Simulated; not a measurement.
Program: an electronic-structure code. Geometries: PBE0-D4/def2-TZVP. ΔE: electronic, gas phase. CBS: MP2 limit from def2 TZ/QZ plus the TZ coupled-cluster correction, frozen cores. Functionals use def2-TZVPP. One conformer a species, not always the lowest.

`O[Si](O)(Cl)C[SiH2]Cl` + `[SiH3]CC[SiH3]` → `O[SiH](O)C[SiH2]Cl` + `[SiH3]CC([SiH3])Cl`  (redistribution)

| level | ΔE (eV) |
| --- | --- |
| PBE-D4 | 1.76 |
| ωB97X-V | 1.81 |

Question: What does CCSD(T)/CBS give? (Estimate.)

Answer: The calculation gave: +1.81 eV. The listed levels differ from it by -0.05, 0.00 eV.

Largest T1 diagnostic among the species: 0.011.

From PBE to PBE0 (25 % exact exchange), in def2-TZVPP and without D4, ΔE moves by +0.07 eV. In def2-TZVPP, CCSD(T) changes the Hartree–Fock value by −0.12 eV (the triples alone add −0.03 eV) and MP2 changes it by −0.07 eV.

CCSD(T)/CBS has its own doubt, a few kJ/mol and more with outer-core shells, so smaller differences from it don't rank the levels.

Wall-clock times of runs on species here: PBE0-D4/def2-TZVP relaxation (4 runs), 17 to 44 s each. They ran on 2 to 4 threads of AMD EPYC 7B13 or AMD EPYC 7R13, plus one NVIDIA H100 GPU for 3 of the runs. Shared hosts and GPUs; development build.
